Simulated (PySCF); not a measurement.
In(H)2(F)(AsH3) (AsFH5In), SMILES [AsH3].[F][InH2] (of its parts, which are bonded in the computed structure), neutral, multiplicity 1.

Geometry: B3LYP-D3(BJ)/def2-SVP. The structure was generated by enumeration; whether it is a known compound was not checked. The def2 effective core potentials stand for the cores of In; spin–orbit coupling is left out.

All values below come from r2SCAN/def2-TZVPD (PySCF).

The molecule is in vacuum.

Computed frontier levels, gap, dipole moment and polarisability:
The highest occupied level is -7.25 eV, the lowest empty level is -1.34 eV and the orbital gap is 5.91 eV. The dipole moment is 0.635 e·Å and the quadrupole, principal values (traceless, Buckingham form, about the centre of nuclear charge) is -7.77, -1.86, 9.64 D·Å. The mean static polarisability is 77.0 bohr³ (11.41 Å³) and the polarisability, principal values is 65.6, 72.6, 92.8 bohr³.
